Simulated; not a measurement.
Results of a calculation; reference values are marked as such.
All-electron atom: N4+ in [He] 2s1 (the NIST ground configuration). Level of theory: non-relativistic Kohn-Sham, LDA (Slater exchange, VWN5 correlation), spin-unpolarised, spherical densities, point nucleus; without spin polarisation the odd electron is poorly described (a radial shooting solver on a logarithmic mesh with Libxc functionals).

Local quantities along the radius. ELF = 1/(1 + alpha^2) is the electron localisation function; alpha = (tau - tau_W)/tau_unif compares the Pauli kinetic energy density with that of the uniform gas.

r (bohr)    ELF       alpha
0.01431   1.000   4.697e-06
0.01747   1.000   7.380e-06
0.02117   1.000  0.00001151
0.02586   1.000  0.00001854
0.03158   1.000  0.00003037
0.03827   1.000  0.00004974
0.04674   1.000  0.00008524
0.05709   1.000   0.0001506
0.06917   1.000   0.0002694
0.08449   1.000   0.0005161
0.1032    1.000    0.001045
0.125     1.000    0.002191
0.1527    1.000    0.005135
0.1851    1.000     0.01277
0.226     0.999     0.03716
0.2761    0.985      0.1245
0.3345    0.829      0.4549
0.4086    0.228       1.842
0.499     0.035       5.213
0.6046    0.038       5.038
0.7385    0.280       1.604
0.902     0.905      0.3233
1.093     0.996     0.06305
1.335     1.000     0.01092
1.617     1.000    0.001867
1.976     1.000   0.0002578
2.413     1.000  0.00002896
2.924     1.000   2.736e-06
3.571     1.000   1.644e-07

On this mesh the ELF has minima near r = 0.55 bohr, which separate the shells.

The calculation behind this took 0.02 s (wall time) on one thread (processor not recorded).
